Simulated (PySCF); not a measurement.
C₃H₁₂OSi₂.
InChI=1S/C3H12OSi2/c1-2-3-6-4-5/h2-3,6H2,1,5H3

A linear-response calculation (PySCF, def2-SVPD basis, gas phase, vertical, core orbitals frozen in the response) gave these numbers; the functional is withheld.

Orbital energies (eV): HOMO-3 -10.74, HOMO-2 -10.58, HOMO-1 -9.87, HOMO -9.63, LUMO 0.88, LUMO+1 1.29, LUMO+2 1.43.

```tsv
state	E (eV)	f	main configurations (H = HOMO, L = LUMO)
S1	7.29	0.0015	H-1→L (78%), H→L (12%)
S2	7.36	0.0003	H→L (68%), H-1→L (12%), H-2→L (9%)
S3	8.00	0.057	H→L+1 (82%)
S4	8.07	0.0040	H-2→L (64%), H→L+7 (12%)
S5	8.22	0.0001	H-4→L (30%), H-3→L (15%), H-1→L+2 (13%)
S6	8.30	0.037	H-1→L+1 (39%), H-1→L+4 (23%), H-4→L (9%)
```

Triplets (Tamm–Dancoff): T1 6.94 eV, H-1→L (80%); T2 7.04 eV, H→L (66%), H-2→L (14%); T3 7.64 eV, H-2→L (38%), H→L+1 (25%), H→L+7 (10%); T4 7.72 eV, H→L+1 (46%), H-2→L (17%), H→L+4 (8%).

Vertical ionisation energy by ΔSCF with the same functional: 10.31 eV. Mean static polarisability: 94.3 au.

Question: Which of these was used?
A. CAM-B3LYP
B. B3LYP
C. PBE
D. HF

Answer: A. CAM-B3LYP is range-separated, 19% exact exchange at short range and 65% at long range (ω = 0.33 bohr⁻¹). In this run −ε(HOMO) = 9.63 eV differs from the ΔSCF value by -0.68 eV, and S1 differs from the orbital gap of 10.51 eV by -3.22 eV. The ratio −ε(HOMO)/IP is 0.93. Small neutral molecules mostly give 0.85 to 0.93 with CAM-B3LYP, 0.5 to 0.7 with PBE, 0.67 to 0.83 with B3LYP; with Hartree–Fock the ratio is 1 or more (Koopmans' value less the relaxation energy is the ΔSCF value). The other options: PBE, a GGA without exact exchange; HF, time-dependent Hartree–Fock, 100% exact exchange; B3LYP, a global hybrid with 20% exact exchange.

Theory: TDDFT CAM-B3LYP/def2-SVPD, vertical, gas phase, core orbitals frozen in the response in PySCF. The structure is a single PBE0-D3(BJ)/def2-SVP conformer in the gas phase; no vibrational or solvent corrections.

The values belong to the conformer `[CH3:1][CH2:2][CH2:3][SiH2:4][O:5][SiH3:6]`: C1–C2–C3–Si4 180°, C2–C3–Si4–O5 179°, C3–Si4–O5–Si6 -173°.

The TDDFT CAM-B3LYP/def2-SVPD run behind this (18 atoms in its input) needed 4.1 min of wall time on one thread of Arm Neoverse V2, with a peak memory of 1.3 GiB. The host was shared with other jobs.
